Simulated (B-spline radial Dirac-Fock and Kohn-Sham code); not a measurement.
**Dipole and non-dipole photoemission parameters of Db 4s**

System: neutral dubnium in the configuration [Rn] 5f14 6d3 7s2 (predicted ground configuration); threshold 2324.0 eV (orbital energy of the model). Model: Dirac-Hartree-Slater photoionisation with a Latter tail; cross sections with all multipoles, angular parameters from the dipole term and its interference with E2. Program: a radial B-spline solver.

```csv
hν (eV),σ (kb),β,γ
2984.4,11.2,1.056,1.181
3180,10.4,1.112,1.195
4000,7.74,1.270,1.173
4070,7.56,1.280,1.167
5414.7,5.09,1.415,1.007
7230,?,?,?
11700,1.49,1.616,0.279
12000,1.43,1.621,0.254
15000,0.974,1.656,0.046
```

Q: Give the values at 7230 eV.

A: σ = 3.31 kb, β = 1.513, γ = 0.771.

Values without a named source are computed, but for edge energies of neutral atoms, which are taken from tables.
